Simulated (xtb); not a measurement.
xtb input (GFN2-xTB):

```bash
xtb mol.xyz --gfn 2 --sp --chrg 1 --uhf 0
```
mol.xyz:
```
4

C     -0.01202512     0.01427588    -0.50049704
N      0.01768870    -0.02099952     0.73622056
H      0.86542630     0.31503146    -1.08858367
H     -0.91709646    -0.25369010    -1.06197802
```

End of the output:

```
         :::::::::::::::::::::::::::::::::::::::::::::::::::::
         ::                     SUMMARY                     ::
         :::::::::::::::::::::::::::::::::::::::::::::::::::::
         :: total energy              -5.412751252627 Eh    ::
         :: gradient norm              0.169557210636 Eh/a0 ::
         :: HOMO-LUMO gap              1.396455710984 eV    ::
         ::.................................................::
         :: SCC energy                -5.497479414607 Eh    ::
         :: -> isotropic ES            0.155380745032 Eh    ::
         :: -> anisotropic ES         -0.020168619561 Eh    ::
         :: -> anisotropic XC          0.031507184397 Eh    ::
         :: -> dispersion             -0.000443139296 Eh    ::
         :: repulsion energy           0.084728161979 Eh    ::
         :: add. restraining           0.000000000000 Eh    ::
         :: total charge               1.000000000000 e     ::
         :::::::::::::::::::::::::::::::::::::::::::::::::::::

           -------------------------------------------------
          |                Property Printout                |
           -------------------------------------------------

    * Orbital Energies and Occupations

         #    Occupation            Energy/Eh            Energy/eV
      -------------------------------------------------------------
         1        2.0000           -0.9856573             -26.8211
         2        2.0000           -0.8936835             -24.3184
         3        2.0000           -0.8653598             -23.5476
         4        2.0000           -0.8142945             -22.1581
         5        2.0000           -0.7628071             -20.7570 (HOMO)
         6                         -0.7114883             -19.3606 (LUMO)
         7                         -0.5904010             -16.0656
         8                         -0.1838123              -5.0018
         9                         -0.0482552              -1.3131
        10                          0.2082012               5.6654
      -------------------------------------------------------------
                  HL-Gap            0.0513188 Eh            1.3965 eV
             Fermi-level           -0.7371477 Eh          -20.0588 eV

     #   Z          covCN         q      C6AA      α(0)
     1   6 C        2.757     0.040    27.088     8.523
     2   7 N        0.910     0.234    17.428     6.038
     3   1 H        0.923     0.363     0.549     1.159
     4   1 H        0.923     0.363     0.549     1.159

 Mol. C6AA /au·bohr⁶  :        117.638617
 Mol. C8AA /au·bohr⁸  :       2775.188197
 Mol. α(0) /au        :         16.878756
Note: The following floating-point exceptions are signalling: IEEE_DENORMAL
normal termination of xtb

Wiberg/Mayer (AO) data.
largest (>0.10) Wiberg bond orders for each atom

 ---------------------------------------------------------------------------
     #   Z sym  total        # sym  WBO       # sym  WBO       # sym  WBO
 ---------------------------------------------------------------------------
     1   6 C    3.945 --     2 N    2.583     4 H    0.681     3 H    0.681
     2   7 N    2.878 --     1 C    2.583     3 H    0.147     4 H    0.147
     3   1 H    0.868 --     1 C    0.681     2 N    0.147
     4   1 H    0.868 --     1 C    0.681     2 N    0.147
 ---------------------------------------------------------------------------

Topologies differ in total number of bonds
Writing topology from bond orders to xtbtopo.mol

molecular dipole:
                 x           y           z       tot (Debye)
 q only:       -0.029       0.034      -1.186
   full:       -0.039       0.046      -1.616       4.111
molecular quadrupole (traceless):
                xx          xy          yy          xz          yz          zz
 q only:        0.211       0.982      -2.561       0.080      -0.164       2.350
  q+dip:        0.883       1.553      -3.500       0.086      -0.212       2.617
   full:        1.345       1.373      -2.528       0.035      -0.139       1.183

           -------------------------------------------------
          | TOTAL ENERGY               -5.412751252627 Eh   |
          | GRADIENT NORM               0.169557210636 Eh/α |
          | HOMO-LUMO GAP               1.396455710984 eV   |
           -------------------------------------------------

------------------------------------------------------------------------
------------------------------------------------------------------------
 total:
 SCF:
```

This state (charge 1, singlet) is run at the relaxed geometry of the species with charge 0 and multiplicity 2.
